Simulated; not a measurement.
Task: Isoelectronic series with 31 electrons, each ion in its NIST ground configuration. Calculated with a radial shooting solver on a logarithmic mesh with Libxc functionals: scalar-relativistic Kohn-Sham, SCAN, spin-polarised, spherical densities, finite nucleus; open shells are filled with parallel spins first (spin-orbit coupling, left out, can overturn this in heavy ions); meta-GGA in the generalised Kohn-Sham scheme; Fermi nuclear charge, rms radius of each element as measured or else 0.836 A^(1/3) + 0.57 fm. Total energies (hartree) and mean radii <r> (bohr):

ion,configuration,E (hartree),4p up,4s down
Pb51+,[Ar] 3d10 4s2 4p1,-18925.4778,0.3497,0.3398
At54+,[Ar] 3d10 4s2 4p1,-20584.4846,0.3327,0.3223
Ra57+,[Ar] 3d10 4s2 4p1,-22332.3168,0.3171,0.3062
Pa60+,[Ar] 3d10 4s2 4p1,-24174.0342,0.3027,0.2913
Pu63+,[Ar] 3d10 4s2 4p1,-26112.7060,0.2895,0.2774
Bk66+,[Ar] 3d10 4s2 4p1,-28155.9887,0.2773,0.2644

Estimate the row of Fm69+ ([Ar] 3d10 4s2 4p1).

Result: E (hartree) -30307.5466; 4p up 0.2660; 4s down 0.2523.

Time and hardware: 7 timed runs behind this took 0.44 to 2.6 s of wall time each (median 0.71 s), on one thread (processor not recorded).
